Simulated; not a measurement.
Input (wB97X-V/def2-TZVPD):

Input:
```yaml
crystal:
  periodic: [false, false, false]
  atoms:
    - {symbol: C, position_ang: [1.04026750, -0.37593961, -0.01423724]}
    - {symbol: N, position_ang: [-0.11684659, 0.48974460, 0.19151581]}
    - {symbol: C, position_ang: [-1.24598269, -0.02303043, -0.18381086]}
    - {symbol: H, position_ang: [1.77800493, 0.11733555, -0.66719488]}
    - {symbol: H, position_ang: [1.55320242, -0.56566915, 0.94223077]}
    - {symbol: H, position_ang: [0.76036857, -1.34627438, -0.46512181]}
    - {symbol: H, position_ang: [-2.03935871, 0.76021600, 0.03776388]}
basis:
  gaussian:
    orbitals: def2-TZVPD
hamiltonian:
  xc: {name: wB97X-V}
total_charge: -1
output: {forces: true}
```

Output:

```
Functional definition: wB97X-V
integrals: 0.06 GiB planned
731 factors; their error is unknown
integrals: 0.09 GiB planned
277 factors; integrals over basis functions are off by at most 1.1e-5 eV
mean field: 0.65 GiB planned
mean field evaluation 1: about -3626.2423 eV, gradient 1.7e1 eV
mean field evaluation 2: about -3626.8907 eV, gradient 1.1e1 eV
mean field evaluation 4: about -3627.2064 eV, gradient 1.4e0 eV
mean field evaluation 8: about -3627.2230 eV, gradient 7.5e-2 eV
mean field evaluation 16: about -3627.2062 eV, gradient 2.0e-4 eV
mean field -3627.20618581 eV, -133.2973687198 hartree, gradient 4.6e-5 eV, S^2 0.000000; 0 other end points of the search recorded, 0 dependent functions left out
the calculation of the forces begins
reference -3627.20618353 eV, -133.2973686360 hartree; 12, 12 occupied and 135, 135 virtual orbitals, 731 factors
Total energy: -3627.20618353 eV, -133.2973686360 hartree
Atom 0 at     1.040267    -0.375940    -0.014237 Å, force     0.056316    -0.023368    -0.002051 eV/Å
Atom 1 at    -0.116847     0.489745     0.191516 Å, force    -0.069549    -0.139300    -0.068830 eV/Å
Atom 2 at    -1.245983    -0.023030    -0.183811 Å, force    -0.085460     0.247659     0.093164 eV/Å
Atom 3 at     1.778005     0.117336    -0.667195 Å, force    -0.006223     0.020027    -0.015092 eV/Å
Atom 4 at     1.553202    -0.565669     0.942231 Å, force    -0.011514     0.003951     0.022790 eV/Å
Atom 5 at     0.760369    -1.346274    -0.465122 Å, force    -0.033272     0.058491     0.020175 eV/Å
Atom 6 at    -2.039359     0.760216     0.037764 Å, force     0.149702    -0.167460    -0.050156 eV/Å
Dipole moment:     0.736399     0.057873     0.127419 e Å
```

It need not be the lowest isomer of its formula. Whether it binds its extra electron was not tested at this geometry.
